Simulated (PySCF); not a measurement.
The numbers below are computed, except where a source is named.
# SiGeH6NO

SiGeH6NO is a small molecule (built as: Ge site whose three back bonds go to NHSiH3, OH, H), neutral, doublet. The structure, one conformer, was relaxed in the gas phase by PBE0-D3(BJ)/def2-SVP. No frequency run checks that it is a minimum.

SMILES: [OH][GeH][NH][SiH3]

```xyz
10

Ge    1.721   -0.403    0.370
N    -0.037   -0.425    0.913
Si   -1.374    0.122   -0.068
O     1.604    0.361   -1.246
H     2.570    0.610    1.204
H    -0.258   -0.893    1.786
H    -1.334    1.592   -0.324
H    -2.628   -0.214    0.673
H    -1.420   -0.567   -1.399
H     1.196   -0.208   -1.908
```
(Å; atoms numbered from 1)

EPR values by unrestricted B3LYP, IGLO-III on N O Si, def2-TZVP-core on Ge, pcH-1 on H (-core: s and p functions uncontracted, three tight s functions added).

(1) Predict g and the largest hyperfine couplings. Where does the spin sit?

(2) How do the isotropic couplings move with BHandHLYP?

Answers

(1) g = 1.9959, 2.0025, 2.0047. The spin sits on Ge1 (65 %, bonded to 1 N + 1 O + 1 H) by Mulliken populations.
| atom | isotope | isotropic (MHz) | dipolar, principal values (MHz) |
| --- | --- | --- | --- |
| Ge1 | 73Ge | -285.0 | -49.5, 23.7, 25.8 |
| H5 | 1H | 291.1 | -4.0, 0.0, 4.0 |
| N2 | 14N | 23.1 | -7.4, -7.2, 14.6 |
| O4 | 17O | -3.2 | -32.4, 15.8, 16.6 |
| H6 | 1H | -9.9 | -9.2, -3.3, 12.5 |
| H10 | 1H | -3.6 | -9.1, -3.7, 12.8 |

(2) Ge1 -285.0 to -304.3 MHz, H5 291.1 to 289.4 MHz, N2 23.1 to 24.9 MHz, O4 -3.2 to -7.0 MHz.

Hyperfine couplings lack scalar relativity, which matters from Cu on.

Run times: of two timed runs behind this (inputs of 10 atoms), the shorter took 97 s of wall time and the longer 98 s, on one thread of Intel Xeon Platinum 8488C. The hosts were shared with other jobs.
